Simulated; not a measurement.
RhCl diphenylporphyrin (C32H20ClN4Rh), relaxed as a triplet with UKS PBE-D4/def2-SVP, starting from the PBE-D4/def2-SVP geometry of the neutral singlet. Force threshold 0.03 eV/Å.

In the def2 sets Rh takes a core potential; there is no spin–orbit coupling. Single mean-field runs in def2-SVP are fitted with def2-universal-jkfit. At PBE-D4/def2-SVP a singlet of charge 0 lies 0.88 eV below the triplet, each at its own geometry.

Start:

```xyz
58

C     0.083   -1.413   -7.664
C     1.297   -1.275   -6.974
C     1.298   -1.020   -5.594
C     0.084   -0.901   -4.889
C    -1.132   -1.040   -5.588
C    -1.131   -1.295   -6.968
C     0.085   -0.630   -3.418
C     0.093   -1.730   -2.546
C     0.096   -3.114   -2.975
C     0.082   -3.882   -1.840
C     0.073   -2.973   -0.717
N     0.100   -1.667   -1.166
C     0.047   -3.367    0.621
C     0.053   -2.522    1.730
C     0.042   -2.971    3.103
C     0.042   -1.849    3.890
C     0.051   -0.709    2.997
N     0.078   -1.142    1.685
C     0.034    0.631    3.419
C     0.010    0.902    4.890
C    -1.215    1.022    5.574
C    -1.235    1.276    6.954
C    -0.031    1.413    7.664
C     1.193    1.294    6.988
C     1.215    1.040    5.609
C     0.034    1.731    2.547
C     0.008    3.115    2.976
C    -0.006    3.883    1.840
C     0.014    2.974    0.717
N     0.058    1.669    1.166
C    -0.003    3.367   -0.621
C     0.031    2.522   -1.730
C     0.029    2.972   -3.103
C     0.058    1.849   -3.890
C     0.075    0.710   -2.996
N     0.079    1.143   -1.684
H     0.082   -1.613   -8.746
H     2.253   -1.366   -7.513
H     2.248   -0.911   -5.048
H    -2.080   -0.947   -5.038
H    -2.087   -1.402   -7.504
H     0.108   -3.440   -4.020
H     0.080   -4.976   -1.756
H     0.024   -4.448    0.820
H     0.038   -4.023    3.414
H     0.037   -1.781    4.983
H    -2.156    0.914    5.013
H    -2.198    1.368    7.478
H    -0.048    1.612    8.746
H     2.141    1.400    7.539
H     2.172    0.946    5.074
H     0.003    3.441    4.021
H    -0.025    4.976    1.756
H    -0.041    4.448   -0.820
H     0.011    4.023   -3.414
H     0.067    1.782   -4.983
Rh   -0.019    0.000    0.000
Cl   -2.300   -0.019   -0.014
```

Task: Estimate the energy that the relaxation releases and the steps that it takes.

Result: 17.5 kJ/mol, in 8 steps; 42 s on 4 threads of AMD EPYC 7R13 on a shared host and a share (37 GiB) of an NVIDIA H100 80GB HBM3. No frequencies were taken in this run, so the end may be a saddle point.

Task: Does the start keep its bonding and symmetry?

Result: By distances, no bond broke or formed. The bond that changes most is Rh57–Cl58, from 2.28 to 2.43 Å (atoms count from 1). Point group C2v at the start, C2 at the end, both within 0.05 Å.

Task: Predict the relaxed structure.

Result: 
```xyz
58

C     0.066   -1.417   -7.666
C     1.281   -1.275   -6.977
C     1.283   -1.017   -5.598
C     0.069   -0.898   -4.893
C    -1.147   -1.041   -5.591
C    -1.147   -1.300   -6.970
C     0.067   -0.619   -3.423
C     0.116   -1.716   -2.543
C     0.149   -3.093   -2.967
C     0.157   -3.865   -1.826
C     0.129   -2.965   -0.706
N     0.116   -1.655   -1.159
C     0.089   -3.369    0.631
C     0.036   -2.528    1.741
C     0.046   -2.981    3.117
C     0.025   -1.861    3.903
C     0.001   -0.720    3.004
N    -0.002   -1.152    1.697
C     0.016    0.620    3.424
C    -0.004    0.898    4.893
C    -1.230    1.023    5.577
C    -1.251    1.282    6.955
C    -0.048    1.418    7.666
C     1.177    1.294    6.992
C     1.200    1.036    5.613
C     0.057    1.717    2.544
C     0.061    3.094    2.968
C     0.070    3.867    1.828
C     0.071    2.967    0.708
N     0.074    1.657    1.160
C     0.039    3.370   -0.630
C     0.014    2.528   -1.741
C     0.033    2.982   -3.117
C     0.040    1.861   -3.903
C     0.024    0.720   -3.004
N    -0.001    1.152   -1.697
H     0.065   -1.620   -8.748
H     2.236   -1.365   -7.518
H     2.233   -0.904   -5.054
H    -2.095   -0.947   -5.040
H    -2.103   -1.411   -7.504
H     0.151   -3.420   -4.012
H     0.168   -4.959   -1.746
H     0.106   -4.451    0.823
H     0.080   -4.033    3.428
H     0.037   -1.791    4.996
H    -2.170    0.915    5.015
H    -2.215    1.378    7.478
H    -0.065    1.620    8.748
H     2.124    1.398    7.544
H     2.158    0.938    5.081
H     0.046    3.422    4.013
H     0.063    4.961    1.747
H     0.041    4.452   -0.822
H     0.052    4.034   -3.427
H     0.066    1.792   -4.996
Rh   -0.110   -0.001   -0.001
Cl   -2.545   -0.022   -0.015
```
Bond lengths: 34 × C–C 1.37 to 1.50 Å; 8 × C–N 1.38 to 1.39 Å; 4 × N–Rh 2.03 to 2.05 Å; 1 × Cl–Rh 2.43 Å; 20 × C–H 1.10 Å.
